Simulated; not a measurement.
Reactions of `[SiH3]CC([SiH3])Cl`.

Isolated molecules relaxed with PBE0-D4/def2-TZVP; ΔE leaves out vibrations. CBS: MP2 limit from def2 TZ/QZ plus the TZ coupled-cluster correction, frozen cores. This one scheme is used for every species, atoms too. Functionals use def2-TZVPP. No spin–orbit coupling; open shells (•) take unrestricted orbitals. Spin–orbit coupling would lower the free atoms: a little for C, Cl, Si. def2 core potentials past Kr. Bonds to I are less sure, by a few kJ/mol each and by 10 to 20 or more in all where they break to atoms, as the def2 sets lack core-valence functions. Each species was taken in one conformer, which may not be the lowest.

```csv
reaction,PBE0-D4 (kcal/mol),CCSD/CBS(def2) (kcal/mol)
`[SiH3]CC([SiH3])Cl` + H–F → `FCC([SiH3])Cl` + SiH₄,17.6,18.3
`[SiH3]CC([SiH3])Cl` + H₂ → `[SiH3]CC[SiH3]` + HCl,-19.6,-20.8
`[SiH3]CC([SiH3])Cl` + H–F → `FC(Cl)C[SiH3]` + SiH₄,12.1,13.6
`[SiH3]CC([SiH3])Cl` + HCl → `[SiH3]CC(Cl)Cl` + SiH₄,11.9,12.3
`[SiH3]CC([SiH3])Cl` → `C[SiH2][SiH](C)Cl`,-55.4,-53.6
`[SiH3]CC([SiH3])Cl` + HI → `[SiH3]C(Cl)I` + `C[SiH3]`,2.0,0.6
`[SiH3]CC([SiH3])Cl` + H–F → `FC([SiH3])Cl` + `C[SiH3]`,10.9,12.5
`[SiH3]CC([SiH3])Cl` → 2 C• + Cl• + 9 H• + 2 Si•,1103.9,1095.6
```

Question: Give the CCSD(T)/CBS values in the same order. (Best estimate.)

Answer: The calculation gave: 19.1, -19.2, 14.3, 12.1, -53.0, 0.2, 13.2, 1108.3 kcal/mol.

Largest T1 diagnostic: 0.012, for Si•.

Wall-clock times of runs on species here (2 to 14 atoms): PBE0-D4/def2-TZVPP single point (14 runs), 0.05 to 4.1 s each on 2 to 4 threads, plus one NVIDIA H100 GPU for 2 of the runs; PBE0-D4/def2-TZVP relaxation (14 runs), 0.15 to 35 s each on 2 to 4 threads, plus one NVIDIA H100 GPU for 2 of the runs. They ran on various AMD EPYC and Arm Neoverse processors (where recorded). Some hosts and some GPUs were shared with other jobs. The program was a development build.
